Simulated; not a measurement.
A made-up structure of CH₂BClF (charge -1), singlet:

C1  (-0.009, 0.835, 0.047)
B2  (0.128, -0.594, 0.017)
F3  (-1.212, -1.733, -0.614)
Cl4  (1.208, -1.340, 0.424)
H5  (0.786, 1.480, 0.420)
H6  (-0.901, 1.351, -0.295)
(Å)

It is relaxed with PBE-D4/def2-SVPD and then PBE0-D4/def2-TZVPD. Atoms count as bonded within 1.22 times the sum of their covalent radii (H–H: 0.88 Å). The end point is not checked to be a true minimum.

Task: Does its bonding change? (Judge from chemistry; the calculation decides.)

Result: By the calculation: Yes. Formed: B2–F3; broken: none.

Where it ends: The first stage lowers the energy by 4.99 eV in 8 steps. It ends as CH₂BClF ([CH2][B]([F])[Cl]), total charge -1:
```xyz
6
angstrom
C -0.0953 0.8314 0.0109
B -0.0533 -0.6025 -0.0592
F -1.0331 -1.4472 -0.5218
Cl 1.4206 -1.6071 0.4975
H 0.7270 1.4292 0.3922
H -0.9659 1.3964 -0.3196
```

Labels in which every atom is bracketed show which atoms are joined, not bond orders.

For scale, one of the runs: PBE0-D4/def2-TZVPD relaxation, 178 basis functions, launched by `dft run in.yaml --threads 2 --pin off --events-out ev --progress --plain --max-ram 4352MiB`. Hardware: 2 CPU threads of an Intel Xeon 6975P-C, shared host. Wall time about 24 s.
